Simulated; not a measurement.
Ideal-gas functions of `Cl[SiH]1[BH][GeH2]1` at 800 K and 1 bar, from a frequency run at PBE0-D4/def2-TZVP.

Molar mass 150.99 g/mol, point group Cs (symmetry number 1), electronic degeneracy 1, moments of inertia 24.269, 637.005, 661.27 u Å². Harmonic wavenumbers (cm⁻¹, unscaled): 16, 124, 190, 319, 421, 439, 499, 555, 694, 695, 748, 826, 888, 923, 2133, 2151, 2255, 2701.

Use S(trans) = R[1.5 ln M + 2.5 ln T − 1.1517]; rotational temperatures θ = 24.2544 K / I; S(rot) = R[ln(√π/σ · √(T³/θAθBθC)) + 1.5]; for each mode x = 1.438777 ν̃/T, S = R[x/(eˣ − 1) − ln(1 − e⁻ˣ)] and H = RT x/(eˣ − 1); 1 cm⁻¹ = 0.0119627 kJ/mol; R = 8.31446 J/(mol·K).

Question: By hand: the entropy, in J/(mol·K).

Answer: Translation 191.9. Rotation: θ = 0.9994, 0.0381, 0.0367 K, giving 127.9. Vibration, mode by mode: 37.82, 20.81, 17.28, 13.05, 10.82, 10.49, 9.49, 8.67, 6.99, 6.98, 6.45, 5.75, 5.25, 4.99, 0.88, 0.86, 0.74, 0.38, in all 167.7. Electronic 0.0. Sum 487.5 J/(mol·K).

Question: By hand: H − E and G − E in kJ/mol, counted from the electronic energy.

Answer: Zero-point energy ½ × 16577 × 0.0119627 = 99.2; thermal vibration 59.7; translation, rotation and pV give 4 RT = 26.6. H − E = 185.5 kJ/mol, and G − E = 185.5 − 800 × 487.5/1000 = -204.5 kJ/mol.

Vibration gives 34 % of the entropy, 58.6 J/(mol·K) of it from the modes under 150 cm⁻¹: soft modes count most, and the harmonic formula is weakest for them.

Wall times of runs on this molecule (8 atoms): PBE0-D4/def2-TZVP relaxation, 27 s; PBE0-D4/def2-TZVP vibrational analysis, 1.8 min. They ran on 4 threads of Arm Neoverse V2. The hosts were shared with other jobs. The program was a development build.
